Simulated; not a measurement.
Isolated molecules relaxed with PBE0-D4/def2-TZVP; ΔE leaves out vibrations. CCSD(T)/CBS adds triple-zeta CCSD(T) − MP2 to the extrapolated MP2 energy (def2 sets, frozen cores). Functionals use def2-TZVPP. B3LYP here is the variant with VWN-RPA as its local correlation; programs differ in this. For Se outer-core shells are correlated without core-valence functions, which leaves a few kJ/mol of doubt a bond. Scalar relativity is left out up to krypton. Each species was taken in one conformer, which may not be the lowest.

Consider the substitution at a C–Si bond: `C=C[Si](F)(F)Cl` + `N=C[SeH]` → `C=C/N=C\[SeH]` + `F[SiH](F)Cl`.

`C=C[Si](F)(F)Cl`:

```xyz
9

C     0.317    1.493   -0.367
C    -0.450    0.570    0.207
Si    0.011   -1.199    0.222
F     1.407   -1.398   -0.494
F     0.164   -1.747    1.697
Cl   -1.358   -2.368   -0.709
H     0.039    2.542   -0.379
H     1.256    1.238   -0.849
H    -1.385    0.871    0.673
```

`N=C[SeH]`:

```xyz
6

N     0.004   -1.110    0.894
C     0.002   -0.214    0.013
Se   -0.020    1.616    0.533
H     0.017   -2.039    0.477
H     0.011   -0.369   -1.070
H    -0.015    2.115   -0.848
```

`C=C/N=C\[SeH]`:

Cartesian coordinates in Å:
```
C 0.549 0.678 1.482
C 1.085 -0.137 0.577
N 0.397 -1.125 -0.114
C -0.547 -0.865 -0.900
Se -1.198 0.887 -1.348
H -0.504 0.635 1.733
H 1.171 1.381 2.020
H 2.154 -0.126 0.377
H -1.077 -1.676 -1.394
H -2.030 0.348 -2.433
```

`F[SiH](F)Cl`:

Cartesian coordinates in Å:
```
F -0.682 1.243 0.720
Si 0.002 0.065 -0.074
F -1.111 -0.632 -0.947
Cl 0.739 -1.274 1.244
H 1.054 0.597 -0.943
```

```csv
level,ΔE (kJ/mol),difference from CCSD(T)/CBS
PBE0-D4,34.9,-4.0
PBE,29.2,-9.7
PBE0,35.6,-3.3
B3LYP,36.2,-2.7
MP2/def2-TZVPP,33.0,-5.9
CCSD/def2-TZVPP,43.0,4.1
HF/def2-QZVPP,49.9,11.0
SCS-MP2/def2-QZVPP,35.9,-3.0
HF/CBS(def2),49.8,10.9
MP2/CBS(def2),32.9,-6.0
CCSD(T)/CBS,38.9,0
```

Largest T1 diagnostic among the species: 0.013.

In def2-TZVPP, CCSD(T) changes the Hartree–Fock value by −11.4 kJ/mol (the triples alone add −4.1 kJ/mol) and MP2 changes it by −17.3 kJ/mol. From PBE to PBE0 (25 % exact exchange), in def2-TZVPP and without D4, ΔE moves by +6.5 kJ/mol.

CCSD(T)/CBS has its own doubt, a few kJ/mol and more with outer-core shells, so smaller differences from it don't rank the levels.

Wall-clock times of runs on species here (5 to 10 atoms): PBE0-D4/def2-TZVPP single point (4 runs), 1.5 to 3.6 s each; MP2/def2-QZVPP single point (4 runs), 9 to 30 s each; PBE0-D4/def2-TZVP relaxation (4 runs), 13 to 45 s each; PBE0-D4/def2-TZVP vibrational analysis (3 runs), 45 s to 2.5 min each; CCSD(T)/def2-TZVPP single point (4 runs), 21 s to 3.8 min each. They ran on 2 to 4 threads of Arm Neoverse V1 or Arm Neoverse V2 (where recorded). Some hosts were shared, so the times are rough. The program was a development build.
